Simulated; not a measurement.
Q: Bh X, configuration [Rn] 5f12. Calculated with a radial shooting solver on a logarithmic mesh with Libxc functionals: Dirac Kohn-Sham, LDA (Slater exchange, Perdew-Wang correlation), spin-unpolarised, spherical densities, finite nucleus; open shells fill j = l - 1/2 first; Fermi nuclear charge, rms radius 5.97 fm (estimated from 0.836 A^(1/3) + 0.57 fm). Some entries of the table are withheld. Estimate them.

orbital,occ.,eigenvalue (Ry),<r> (bohr),r(max) (bohr)
1s1/2,2,-12440.87,0.01071,0.005951
2s1/2,2,-2480.676,0.04397,0.03782
2p1/2,2,-2412.273,0.03456,(1)
2p3/2,4,-1796.270,0.04706,(2)
3s1/2,2,-663.0633,(3),0.1081
3p1/2,2,-630.0496,0.1075,0.09878
3p3/2,4,-482.6962,0.1298,0.1205
3d3/2,4,-430.6506,0.1109,0.09141
3d5/2,6,-404.0289,0.1171,0.09685
4s1/2,2,-191.2572,0.2488,0.2394
4p1/2,2,(4),0.2446,0.2338
4p3/2,4,(5),0.2861,0.2741
4d3/2,4,-109.2339,0.2781,0.2601
4d5/2,6,-102.2592,0.2894,0.2708
4f5/2,6,-69.43668,0.2695,0.2228
4f7/2,8,-67.42427,0.2748,0.2273
5s1/2,2,-54.54075,0.4963,0.4799
5p1/2,2,-47.63234,0.5065,0.4859
5p3/2,4,-36.16618,0.5896,0.5632
5d3/2,4,-26.03619,0.6295,0.5865
5d5/2,6,-24.35703,0.6553,0.6092
6s1/2,2,-16.57129,1.017,0.9622
6p1/2,2,-14.14246,(6),1.014
5f5/2,6,-12.60229,0.7813,0.6716
5f7/2,6,-12.27255,0.7979,0.6846
6p3/2,4,-11.66782,(7),1.187
6d3/2,0,-8.55480,1.479,1.369
6d5/2,0,-8.25875,1.531,1.422
7s1/2,0,-7.43474,1.950,1.908

A: 
(1) 2p1/2 r(max) (bohr): 0.02539
(2) 2p3/2 r(max) (bohr): 0.03653
(3) 3s1/2 <r> (bohr): 0.1158
(4) 4p1/2 eigenvalue (Ry): -175.3841
(5) 4p3/2 eigenvalue (Ry): -134.1576
(6) 6p1/2 <r> (bohr): 1.084
(7) 6p3/2 <r> (bohr): 1.264

Run time: the run behind this took 0.25 s of wall time on one thread (processor not recorded).
